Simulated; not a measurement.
The numbers below are computed, except where a source is named.
Au34+, configuration [Kr] 4d9. Code: a radial shooting solver on a logarithmic mesh with Libxc functionals. Model: Dirac Kohn-Sham, LDA (Slater exchange, VWN5 correlation), spin-unpolarised, spherical densities, point nucleus; open shells fill j = l - 1/2 first.

Normalised radial functions P(r) = r R(r) (large component), r in bohr:

```
   r/bohr * 4d3/2, o 5s1/2 (the largest magnitude, 1.79, reaches the edge; | marks zero, & curves that meet)
 0.001787                             *  o
 0.002031                             *  o
 0.002309                             *  o
 0.002624                             *   o
 0.002982                             *   o
 0.003389                             *   o
 0.003852                             *   o
 0.004378                             *   o
 0.005016                             *    o
 0.005701                             *    o
 0.006479                             *    o
 0.007364                             *    o
  0.00837                             *    o
 0.009513                             *    o
  0.01081                             *   o
  0.01229                             *   o
  0.01397                             |* o
  0.01587                             |*o
  0.01804                             |&
  0.02067                             o*
  0.02349                           o | *
   0.0267                          o  |  *
  0.03035                        o    |  *
  0.03449                       o     |   *
   0.0392                      o      |     *
  0.04455                     o       |      *
  0.05063                      o      |        *
  0.05755                       o     |          *
  0.06541                         o   |           *
  0.07494                            o|             *
  0.08517                             | o             *
   0.0968                             |    o           *
     0.11                             |        o       *
    0.125                             |         o     *
   0.1421                             |         o  *
   0.1615                             |       o*
   0.1836                             |  *o
   0.2086                         * o |
   0.2371                  *  o       |
   0.2695           *    o            |
   0.3088     *        o              |
   0.3509  *             o            |
   0.3989  *                    o     |
   0.4533    *                        |  o
   0.5152         *                   |           o
   0.5856              *              |                  o
   0.6656                   *         |                      o
   0.7564                       *     |                     o
   0.8597                          *  |                 o
   0.9771                            *|           o
    1.119                             *      o
    1.272                             *  o
    1.446                             *o
    1.644                             &
    1.868                             &
    2.123                             &
```

4d3/2: eigenvalue -1528.0 eV, 1 radial node at r = 0.194 bohr, <r> = 0.396 bohr, 90 % of the charge inside 0.579 bohr. 5s1/2 (empty): eigenvalue -1042.3 eV, 4 radial nodes at r = 0.0198, 0.0791, 0.201, 0.438 bohr, <r> = 0.681 bohr, 90 % of the charge inside 0.945 bohr.

Time and hardware: the run behind this took 0.1 s of wall time on one thread (processor not recorded).
